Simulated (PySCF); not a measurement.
A geometry optimisation, step by step.

CH₆B₂O.
Bonds: B1–C2, C2–O3, O3–B4. Hydrogens: H5, H6 on B1; H7, H8 on C2; H9, H10 on B4.

Computed by this run: PySCF, PBE0-D3(BJ)/def2-SVP geometry optimisation, gas phase; density fitting, grid level 1; the optimiser is geomeTRIC in internal coordinates, started from a GFN2-xTB structure with every atom displaced at random (about 0.01 Å). The frame can shift and turn from step to step; on so coarse a grid that alone can change the energy by a few meV, and forces under 0.02 eV/Å are noise.

Step 0: E = -4524.9872 eV, largest atomic force 3.930 eV/Å
```
atom  x, y, z in Å  |  force x, y, z in eV/Å
B1      1.676   -0.101    0.408   -2.285   0.863  -0.755
C2      0.420   -0.030   -0.574    0.463   0.703   0.636
O3     -0.708    0.727   -0.130    3.591   1.000  -1.245
B4     -1.778    0.216    0.330   -3.232  -0.740   1.261
H5      2.605   -0.654    0.036    1.441  -0.891  -0.487
H6      1.606    0.436    1.450    0.105   0.264   0.798
H7      0.733    0.400   -1.539    0.149  -0.005  -0.093
H8      0.125   -1.052   -0.798   -0.245  -0.720  -0.170
H9     -2.621    0.992    0.704   -0.160   0.118   0.089
H10    -2.009   -0.957    0.386    0.174  -0.592  -0.033
```

Step 1: E = -4525.2090 eV, largest atomic force 0.995 eV/Å
```
atom  x, y, z in Å  |  force x, y, z in eV/Å
B1      1.717    0.141    0.235    0.124  -0.495   0.161
C2      0.391   -0.066   -0.546   -0.153   0.004  -0.246
O3     -0.721    0.648   -0.058   -0.863  -0.195   0.455
B4     -1.845    0.079    0.450    0.833   0.326  -0.372
H5      2.717   -0.412   -0.185   -0.146   0.176   0.019
H6      1.749    0.757    1.272    0.053   0.121  -0.071
H7      0.581    0.280   -1.583    0.036  -0.012  -0.065
H8      0.155   -1.149   -0.669    0.150   0.129   0.122
H9     -2.697    0.824    0.864   -0.034   0.060   0.000
H10    -1.953   -1.127    0.472   -0.001  -0.113  -0.002
```

Step 2: E = -4525.2316 eV, largest atomic force 0.388 eV/Å
```
atom  x, y, z in Å  |  force x, y, z in eV/Å
B1      1.709    0.117    0.250    0.030   0.003  -0.044
C2      0.381   -0.053   -0.542    0.018   0.026  -0.082
O3     -0.731    0.663   -0.048   -0.279  -0.154   0.139
B4     -1.836    0.075    0.445    0.287   0.190  -0.180
H5      2.699   -0.423   -0.190   -0.041  -0.013   0.033
H6      1.771    0.775    1.259    0.009  -0.006   0.006
H7      0.582    0.280   -1.582   -0.016   0.004   0.046
H8      0.150   -1.134   -0.646    0.025  -0.018   0.038
H9     -2.701    0.814    0.849   -0.032  -0.028   0.028
H10    -1.929   -1.137    0.457   -0.001  -0.005   0.016
```

Step 3: E = -4525.2336 eV, largest atomic force 0.096 eV/Å
```
atom  x, y, z in Å  |  force x, y, z in eV/Å
B1      1.707    0.117    0.251   -0.028   0.040  -0.020
C2      0.378   -0.044   -0.542    0.032   0.038  -0.014
O3     -0.735    0.674   -0.052   -0.056   0.010   0.011
B4     -1.833    0.081    0.434    0.080  -0.048   0.022
H5      2.684   -0.446   -0.182    0.014  -0.025   0.009
H6      1.781    0.784    1.254    0.003  -0.009   0.004
H7      0.581    0.280   -1.584   -0.020   0.005   0.016
H8      0.150   -1.127   -0.631   -0.004  -0.027   0.010
H9     -2.716    0.791    0.854    0.020   0.025  -0.034
H10    -1.901   -1.133    0.449   -0.041  -0.009  -0.005
```

Step 4: E = -4525.2345 eV, largest atomic force 0.072 eV/Å
```
atom  x, y, z in Å  |  force x, y, z in eV/Å
B1      1.709    0.124    0.249   -0.029   0.003   0.015
C2      0.379   -0.041   -0.540    0.023   0.016   0.000
O3     -0.738    0.671   -0.048    0.070  -0.001  -0.015
B4     -1.831    0.074    0.435   -0.067  -0.002   0.005
H5      2.682   -0.450   -0.179    0.021  -0.005  -0.005
H6      1.785    0.788    1.253    0.003   0.005  -0.004
H7      0.575    0.282   -1.583   -0.011  -0.002  -0.011
H8      0.156   -1.126   -0.624    0.001  -0.009  -0.002
H9     -2.710    0.794    0.845   -0.011  -0.015   0.009
H10    -1.912   -1.141    0.444    0.000   0.011   0.008
```

Step 5: E = -4525.2347 eV, largest atomic force under 0.02 eV/Å
```
atom  x, y, z in Å  |  force x, y, z in eV/Å
B1      1.710    0.124    0.249   -0.006   0.003   0.006
C2      0.381   -0.042   -0.540    0.002   0.006  -0.010
O3     -0.736    0.669   -0.048    0.013  -0.005   0.008
B4     -1.833    0.074    0.435   -0.006   0.002  -0.009
H5      2.686   -0.446   -0.178    0.001  -0.001   0.000
H6      1.784    0.790    1.253    0.001   0.003  -0.001
H7      0.574    0.282   -1.583   -0.005  -0.004  -0.001
H8      0.158   -1.128   -0.625    0.002  -0.003   0.003
H9     -2.712    0.794    0.846   -0.002  -0.002   0.000
H10    -1.916   -1.140    0.444    0.000   0.000   0.003
```

Problem. Summarise the path.

Solution. The energy falls by 23.88 kJ/mol from step 0 to step 5; nine tenths of that is first reached at step 2. It falls at every step. The largest force goes from 3.930 to under 0.02 eV/Å. Among the bonds O3–B4 changes most (a near tie, within 0.001 Å, with another), from 1.272 to 1.338 Å; the atoms move by 0.102 Å rms after alignment.

Problem. Follow the three bonds and two angles with the largest change from start to end.

Solution. 
```tsv
step	E above end (kJ/mol)	largest force (eV/Å)	O3–B4 (Å)	B1–H5 (Å)	B1–C2 (Å)	O3–B4–H10 (°)	H9–B4–H10 (°)
0	23.88	3.930	1.272	1.144	1.595	125.0	118.8
1	2.48	0.995	1.358	1.218	1.553	119.9	123.1
2	0.30	0.388	1.345	1.211	1.556	120.2	123.5
3	0.10	0.096	1.339	1.208	1.556	119.5	122.8
4	0.02	0.072	1.337	1.208	1.555	120.2	123.0
5	0.00	under 0.02	1.338	1.209	1.555	120.1	122.8
```

The cost below is that of the whole optimisation. Hardware: one thread, Arm Neoverse V1 (aarch64), no GPU (shared host). Cost: 12 s wall, 0.35 GiB resident at most.
